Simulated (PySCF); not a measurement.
**MB for M along the halogens**

HF with double-zeta basis sets in PySCF, for the lowest determinant that a PBE0 search found; no spin–orbit coupling. De refers to high-spin ground-configuration atoms. A positive dipole means M(−)B(+).

```json
{"M": "F", "basis": "x2c-SVPall", "reference": "RHF", "state (unpaired electrons)": "singlet (closed shell)", "Re (Å)": "1.252", "ωe (cm⁻¹)": "1490", "De (eV)": "5.93", "μ (D)": "-1.06"}
{"M": "Cl", "basis": "def2-SVP", "reference": "RHF", "state (unpaired electrons)": "singlet (closed shell)", "Re (Å)": "1.716", "ωe (cm⁻¹)": "886", "De (eV)": "3.86", "μ (D)": "-1.55"}
{"M": "Br", "basis": "cc-pVDZ/cc-pVDZ-PP", "reference": "RHF", "state (unpaired electrons)": "singlet (closed shell)", "Re (Å)": "1.910", "ωe (cm⁻¹)": "693", "De (eV)": "3.01", "μ (D)": "-0.98"}
{"M": "I", "basis": "x2c-SVPall", "reference": "RHF", "state (unpaired electrons)": "singlet (closed shell)", "Re (Å)": "2.141", "ωe (cm⁻¹)": "590", "De (eV)": "2.29", "μ (D)": "-1.18"}
{"M": "At", "basis": "def2-SVP", "reference": "RHF", "state (unpaired electrons)": "singlet (closed shell)", "Re (Å)": "2.250", "ωe (cm⁻¹)": "536", "De (eV)": "1.86", "μ (D)": "-1.00"}
```

The shortest bond is that of BF (1.252 Å), the longest that of BAt (2.250 Å). BF is bound most strongly (5.93 eV) and BAt least (1.86 eV).

The rows differ in basis set, which adds steps of its own.

Down a group the atoms grow and get heavier, so bonds lengthen and wavenumbers fall; this series shows no clear exception.

Spin–orbit coupling is left out, which matters for elements this heavy, above all for dissociation energies. Where the molecule has an RHF reference, its open-shell atoms are computed with UHF. Hartree–Fock leaves out correlation, which carries a large part of most bond energies and some tenths to 1 eV of ionisation energies.
